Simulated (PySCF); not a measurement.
Two species compared at the same levels of theory.

First species: C4H12NPSi2.
Cartesian coordinates in Å at the GFN2-xTB level; atoms count from 1:
```
atom  x, y, z in Å
C1     3.7542    0.9661    0.3104
C2     2.5730    0.8055    0.1479
Si3    0.7498    0.5747   -0.1966
N4    -0.1879    2.0052    0.0326
P5     0.3923   -0.0085   -2.3452
C6     0.1179   -0.7755    0.9943
C7    -1.0665   -1.5750    0.4553
Si8   -2.6974   -0.6024    0.3332
H9     4.7859    1.1031    0.4697
H10   -0.2505    2.4160    0.9490
H11   -0.1903    2.7208   -0.6752
H12    1.2295   -1.1105   -2.2984
H13    1.4010    0.7924   -2.8523
H14   -0.1533   -0.3140    1.9446
H15    0.9436   -1.4588    1.2099
H16   -0.8077   -1.9662   -0.5337
H17   -1.2226   -2.4480    1.0960
H18   -2.9572    0.0447    1.6255
H19   -2.6431    0.4001   -0.7277
H20   -3.7758   -1.5590    0.0577
```

Second species: C₄H₁₂NPSi₂.
Atom-mapped SMILES: `[NH2:1][CH2:2][CH2:3][SiH2:4][C:5]#[C:6][SiH2:7][PH2:8]` (hydrogens: H9, H10 on N1; H11, H12 on C2; H13, H14 on C3; H15, H16 on Si4; H17, H18 on Si7; H19, H20 on P8)

Levels: PBE0/pcSseg-1 for dipole moment, HOMO energy, LUMO energy and HOMO–LUMO gap; GFN2-xTB for rotational constant A and rotational constant C. Geometries: GFN2-xTB. Each structure is a single optimised conformer of the isolated species, non-relativistic unless stated. Electronic properties by PySCF.

Dipoles, sizes and rotational constants follow the conformer. The torsions of the flexible species, by atom-mapped SMILES:
- `[CH:1]#[C:2][Si@@:3]([NH2:4])([PH2:5])[CH2:6][CH2:7][SiH3:8]`: C2–Si3–C6–C7 -151°, Si3–C6–C7–Si8 -70°, H–N4–Si3–C2 -63°, H–N4–Si3–C2 79°, H–P5–Si3–C2 56°, H–P5–Si3–C2 -37°
- `[NH2:1][CH2:2][CH2:3][SiH2:4][C:5]#[C:6][SiH2:7][PH2:8]`: N1–C2–C3–Si4 179°, C2–C3–Si4–C5 -178°, H–N1–C2–C3 -59°, H–N1–C2–C3 59°, H–P8–Si7–C6 -44°, H–P8–Si7–C6 49°

```csv
property,column X,column Y
dipole moment,1.96 D,0.80 D
HOMO energy,-7.27 eV,-6.79 eV
LUMO energy,-0.10 eV,-0.68 eV
HOMO–LUMO gap,7.17 eV,6.11 eV
rotational constant A,1.653 GHz,3.952 GHz
rotational constant C,0.632 GHz,0.265 GHz
```

Question: Which column belongs to which species?

Answer: Column X is the first species and column Y the second. The first has 20 atoms and 86 electrons, the second 20 and 86.

Question: How does each property change from the first species to the second?

Answer: dipole moment -1.16 D; HOMO energy +0.48 eV; LUMO energy -0.58 eV; HOMO–LUMO gap -1.06 eV; rotational constant A +2.299 GHz; rotational constant C -0.367 GHz.

On the first: In atomic units the dipole is 0.77 e·bohr (1 au = 2.5417 D).

On the second: The dipole matches unit charges of opposite sign 0.17 Å apart (1 e·Å = 4.8032 D).

Time and hardware: of two timed runs behind this (PBE0/pcSseg-1 NMR shielding; inputs of 20 atoms), the shorter took 52 s of wall time and the longer 85 s, on one thread of Arm Neoverse N1 or Arm Neoverse V1. The hosts were shared, so the times are rough.
